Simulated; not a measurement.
`PS[CH2][SnH3]` + H₂O → `OCSP` + `[SnH4]`  (formal hydrolysis of a C–Sn bond)

Isolated molecules relaxed with PBE0-D4/def2-TZVP; ΔE leaves out vibrations. CCSD(T)/CBS adds triple-zeta CCSD(T) − MP2 to the extrapolated MP2 energy (def2 sets, frozen cores). This one scheme is used for every species. Functionals use def2-TZVPP. B3LYP here is the variant with VWN-RPA as its local correlation; programs differ in this. def2 core potentials past Kr. For Sn outer-core shells are correlated without core-valence functions, which leaves a few kJ/mol of doubt a bond. One conformer a species, not always the lowest.

`PS[CH2][SnH3]`:

```xyz
11

P     0.622    2.039   -0.673
S     1.612    0.439    0.274
C     0.212   -0.339    1.125
Sn   -1.118   -1.388   -0.210
H     1.118    1.861   -1.992
H     1.570    3.048   -0.360
H    -0.322    0.396    1.729
H     0.660   -1.065    1.807
H    -0.326   -2.805   -0.737
H    -1.452   -0.385   -1.549
H    -2.575   -1.800    0.586
```

H₂O:

Cartesian coordinates in Å:
```
O 0.358 0.113 -0.104
H 0.101 -0.350 0.697
H -0.459 0.237 -0.593
```

`OCSP`:

Cartesian coordinates in Å:
```
O 0.678 0.504 -1.406
C -0.174 -0.509 -0.990
S -1.537 0.015 0.112
P -0.571 0.530 1.896
H 1.168 0.826 -0.644
H 0.356 -1.325 -0.486
H -0.673 -0.899 -1.878
H 0.422 1.424 1.400
H 0.331 -0.567 1.995
```

`[SnH4]`:

Z-matrix (Å, degrees):
```
Sn
H 1 1.704
H 1 1.704 2 109.5
H 1 1.704 2 109.5 3 -120.0
H 1 1.704 2 109.5 3 120.0
```

(1) Is it downhill or uphill in electronic energy at CCSD(T)/CBS, and by how much? (An estimate is asked.)

(2) What do these levels give: r2SCAN-D4, B97M-V, PBE0-D4, r2SCANh-D4, BHLYP-D4, ωB97X-V, PBE-QIDH, B3LYP, CCSD/def2-TZVPP, CCSD(T)/def2-TZVPP, HF/def2-QZVPP, MP2/CBS(def2)? (Best estimate.)

Largest T1 diagnostic among the species: 0.013.

## Answers

(1) The program gave: Uphill: ΔE = +70.9 kJ/mol.

(2) The calculation gave: r2SCAN-D4 48.7, B97M-V 41.2, PBE0-D4 53.0, r2SCANh-D4 50.0, BHLYP-D4 54.3, ωB97X-V 48.8, PBE-QIDH 58.5, B3LYP 41.9, CCSD/def2-TZVPP 58.1, CCSD(T)/def2-TZVPP 60.0, HF/def2-QZVPP 38.6, MP2/CBS(def2) 84.0 kJ/mol.

Leaving LDA and LC-ωPBE aside and taking each functional with its dispersion term where it has one, the values spread over 17.3 kJ/mol, from B97M-V to PBE-QIDH. LDA lies −5.9 kJ/mol from PBE without D4. At CCSD(T), def2-SVP lies −33.3 kJ/mol from the extrapolated value and def2-TZVPP −10.9 kJ/mol. From PBE to PBE0 (25 % exact exchange), in def2-TZVPP and without D4, ΔE moves by +3.5 kJ/mol.

Wall times of runs on species here (3 to 11 atoms): PBE0-D4/def2-TZVPP single point (4 runs), 0.2 to 7 s each on 2 to 4 threads; CCSD(T)/def2-QZVPP single point (2 runs), 1.4 to 3.9 s each on 2 threads, plus one NVIDIA H100 GPU for one of the runs; r2SCAN-D4/def2-TZVPP single point (4 runs), 0.45 to 10 s each on 2 to 4 threads; wB97X-V/def2-TZVPP single point (4 runs), 0.5 to 16 s each on 2 to 4 threads; MP2/def2-QZVPP single point (2 runs), 24 to 42 s each on 2 to 4 threads; PBE0-D4/def2-TZVP vibrational analysis (4 runs), 0.8 s to 4.5 min each on 2 to 4 threads. They ran on various AMD EPYC, Arm Neoverse and Intel Xeon processors (where recorded). Some hosts and some GPUs were shared with other jobs. The program was a development build.
